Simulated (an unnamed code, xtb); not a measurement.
**Isomers of C5H9BS in order of energy**

10 gas-phase structures of C5H9BS, from a drawn sample of its isomers (lower ones may exist). Each was relaxed with GFN2-xTB; where two conformers were screened, the lower at r2SCAN-D4/def2-SVP//GFN2-xTB is listed:

A. `C=C/C=C\SBC`, a singlet
B. a singlet given by its coordinates
C. `C=C1C[C@@H]1BSC`, a singlet
D. `CC#CBSCC`, a singlet
E. `B[C@@]12CSC[C@@H]1C2`, a singlet
F. `CBC1=CSCC1`, a singlet
G. `BC1=CCCCS1`, a singlet
H. `CCC#CBSC`, a singlet
I. `BSCCCC#C`, a singlet
J. `C#CB(CC)SC`, a singlet

B (Å):

```json
{"atom": "C", "x (Å)": "0.2365", "y (Å)": "0.8754", "z (Å)": "2.7557"}
{"atom": "C", "x (Å)": "0.4153", "y (Å)": "2.1132", "z (Å)": "3.2233"}
{"atom": "C", "x (Å)": "1.2519", "y (Å)": "0.2606", "z (Å)": "1.9229"}
{"atom": "C", "x (Å)": "0.9918", "y (Å)": "-0.9396", "z (Å)": "1.4084"}
{"atom": "C", "x (Å)": "-1.4929", "y (Å)": "-1.1373", "z (Å)": "0.2944"}
{"atom": "B", "x (Å)": "-1.0154", "y (Å)": "-0.0887", "z (Å)": "3.0385"}
{"atom": "S", "x (Å)": "-0.6041", "y (Å)": "-1.6160", "z (Å)": "1.8222"}
{"atom": "H", "x (Å)": "-1.0091", "y (Å)": "-0.5594", "z (Å)": "4.1275"}
{"atom": "H", "x (Å)": "-2.0721", "y (Å)": "0.3210", "z (Å)": "2.6925"}
{"atom": "H", "x (Å)": "1.3039", "y (Å)": "2.6934", "z (Å)": "3.0151"}
{"atom": "H", "x (Å)": "-0.3293", "y (Å)": "2.5885", "z (Å)": "3.8392"}
{"atom": "H", "x (Å)": "2.1858", "y (Å)": "0.7702", "z (Å)": "1.7238"}
{"atom": "H", "x (Å)": "1.6307", "y (Å)": "-1.5423", "z (Å)": "0.7881"}
{"atom": "H", "x (Å)": "-1.0483", "y (Å)": "-1.6549", "z (Å)": "-0.5504"}
{"atom": "H", "x (Å)": "-1.4298", "y (Å)": "-0.0611", "z (Å)": "0.1683"}
{"atom": "H", "x (Å)": "-2.5272", "y (Å)": "-1.4422", "z (Å)": "0.4172"}
```

Close contacts (Å): C1–C2 1.34, C1–C3 1.45, C1–B6 1.61, C3–C4 1.33, C4–S7 1.78, C5–S7 1.83, B6–S7 2.00, C2–H10 1.08, C2–H11 1.08, C3–H12 1.08, C4–H13 1.08, C5–H14 1.09, C5–H15 1.09, C5–H16 1.09, B6–H8 1.19, B6–H9 1.19.

Task: Estimate their order in r2SCAN-D4/def2-SVP//GFN2-xTB energy at these geometries, lowest first.

Result: Calculated order at r2SCAN-D4/def2-SVP//GFN2-xTB: F (0.000), A (0.203), D (0.287), J (0.300), H (0.427), G (0.538), C (0.801), E (0.914), B (0.931), I (1.497) eV. Less than 1 kcal/mol parts D and J; E and B, so the order within those pairs means little.

Energies above the lowest of each column, in eV; the last columns are at r2SCAN-D4/def2-SVP geometries and were run for some of them only (a dash: not run or not comparable):

```tsv
structure	GFN2-xTB	HF/STO-3G	r2SCAN-D4/def2-SVP//GFN2-xTB	r2SCAN-D4/def2-SVP	CCSD(T)/def2-SVP + ΔMP2/def2-TZVPP
F	0.056	0.000	0.000	0.000	0.000
A	0.611	1.484	0.203	0.216	0.147
D	0.375	0.773	0.287	0.315	0.214
J	1.051	0.804	0.300	0.322	0.136
H	0.509	0.766	0.427	0.457	0.333
G	0.141	0.544	0.538	0.550	–
C	0.760	1.651	0.801	–	–
E	0.000	0.612	0.914	–	–
B	0.892	1.652	0.931	–	–
I	0.744	1.864	1.497	–	–
```

CCSD(T)/def2-SVP + ΔMP2/def2-TZVPP puts F lowest of those it was run on; GFN2-xTB picks E. CCSD(T)/def2-SVP + ΔMP2/def2-TZVPP orders those it was run on as F (0.000), J (0.136), A (0.147), D (0.214), H (0.333) eV. Less than 1 kcal/mol parts J and A, so the order within that pair means little. Flexible structures stand in one conformer each, not always the lowest. Frequencies (GFN2-xTB) were run for A, D, F, H, J alone. ΔMP2 is the change of the MP2 energy from the smaller to the larger basis.

Over these structures GFN2-xTB departs from r2SCAN-D4/def2-SVP//GFN2-xTB by 0.367 eV on average once a common shift is removed. The r2SCAN-D4/def2-SVP//GFN2-xTB energy: about 1.7 s on a shared host (unnamed code, xtb 6.7.1).

Hardware used for the timed runs behind this: 4 threads of Arm Neoverse V2. The machines were shared with other jobs. The unnamed code was a development build.
